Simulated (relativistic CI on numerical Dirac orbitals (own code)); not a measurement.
# Electric-dipole lines of Lv110+

Computed by Dirac-Coulomb-Breit CI, orbitals from a KLI potential per configuration, model QED (radiative potential, 1s self-energy scaled to tabulated hydrogen-like ionisation energies up to Z = 110 and extrapolated), unscaled Slater integrals (own radial code, finite nucleus).

CI space (outside the closed core 1s2): 2s²2p², 2s2p³, 2p⁴, 2s²2p3s, 2s²2p3p, 2s²2p3d, 2p³3s, 2s2p²3s, 2p³3p, 2s²2p4s, 2p³3d, 2s²2p4p, 2s²3s², 2s2p²3p, 2s²2p4d, 2s²2p4f, 2s2p²3d, 2s²3s3p, 2s²3s3d, 2s²2p5s, 2s²3p², 2s²2p5p, 2s²2p5d, 2s²2p5f, 2s²2p5g, 2s²3p3d, 2s²3d², 2s2p3s², 2s2p²4s, 2s2p3s3p, 2s2p²4p, 2s2p²4d, 2s2p²4f, 2s2p3s3d, 2s2p3p², 2s2p3p3d. Levels of other configurations are missing.

```
λ vac (nm)              Lower              Upper   A (s⁻¹)  log gf  S velocity/length
   0.03225     2s²2p² ³P0 [1]  2s²2p3d ³D°1 [27]  1.50e+16   -0.15               1.00
   0.03572     2s²2p² ¹D2 [3]  2s2p²3p ³D°3 [78]  4.83e+15   -0.19               0.99
   0.04874     2s²2p² ³P1 [2]  2s²2p3d ³P°2 [33]  8.86e+15    0.20               1.00
   0.04875     2s²2p² ¹D2 [3]  2s²2p3d ³F°3 [32]  9.79e+15    0.39               1.00
   0.04881     2s2p³ ³P°2 [4]   2s2p²3d ³D3 [34]  9.80e+15    0.39               1.00
   0.04911     2s2p³ ¹P°1 [5]   2s2p²3d ³D2 [35]  8.80e+15    0.20               1.00
   0.08518     2s2p³ ³P°2 [4]       2p⁴ ³P2 [14]  1.48e+15   -0.09               1.01
   0.08536     2s²2p² ³P1 [2]    2s2p³ ³P°1 [12]  2.18e+15   -0.15               1.01
   0.08543     2s²2p² ¹D2 [3]    2s2p³ ¹D°2 [11]  2.73e+15    0.17               1.01
   0.08576     2s²2p² ³P0 [1]     2s2p³ ¹P°1 [5]  1.98e+15   -0.18               1.02
   0.08583    2s2p³ ¹D°2 [11]       2p⁴ ¹D2 [39]  2.70e+15    0.17               1.00
   0.08624     2s2p³ ¹P°1 [5]       2p⁴ ³P2 [14]  1.43e+15   -0.10               1.02
   0.13659  2s²2p3d ³F°2 [26]   2s²2p4f ³G3 [54]  2.12e+15    0.62               1.00
   0.13681   2s2p²3d ³D1 [31]  2s2p²4f ³F°2 [65]  1.92e+15    0.43               1.00
   0.13683   2s2p²3d ³D2 [30]  2s2p²4f ³F°3 [64]  2.12e+15    0.62               1.00
   0.13695  2s²2p3d ³D°1 [27]   2s²2p4f ³F2 [55]  1.90e+15    0.43               1.00
   0.14701   2s2p²3d ³D3 [34]  2s2p²4f ³F°4 [68]  2.08e+15    0.78               1.00
   0.14703  2s²2p3d ³P°2 [33]   2s²2p4f ³D3 [61]  1.98e+15    0.65               1.00
   0.14704  2s²2p3d ³F°3 [32]   2s²2p4f ³G4 [60]  2.07e+15    0.78               1.00
   0.14740   2s2p²3d ³D2 [35]  2s2p²4f ³F°3 [69]  1.98e+15    0.66               1.00
```

Terms are leading LS components. Brackets give the number of a level in order of energy, since labels repeat. The list gives strong lines, with weight on those to low levels, among the lowest 91 of 791 levels, so that lines to higher ones, which can be the strongest, are missing. Levels whose partners in the same complex of configurations lie outside the list can be far off, and so can their lines. Rates are taken at the computed energies, electric ones in the length gauge. A velocity-to-length ratio far from 1 marks an uncertain rate.

At this charge energies of transitions that change n are usually good to better than 1 %, and those within a shell (Δn = 0) to a few per cent.

(1) From the table, what is the radiative lifetime of 2p⁴ ³P2?

Results:

(1) The listed rates from this level add up to about 2.91e+15 s⁻¹, 100 % of its decay; with all channels τ = 3.44e-16 s.

LS names give the leading component of a level, which can be under half, so a name can repeat, a term be missing and a line seem to break the LS rules.

Run time: the run behind this took 3.4 s of wall time on one thread (processor not recorded).
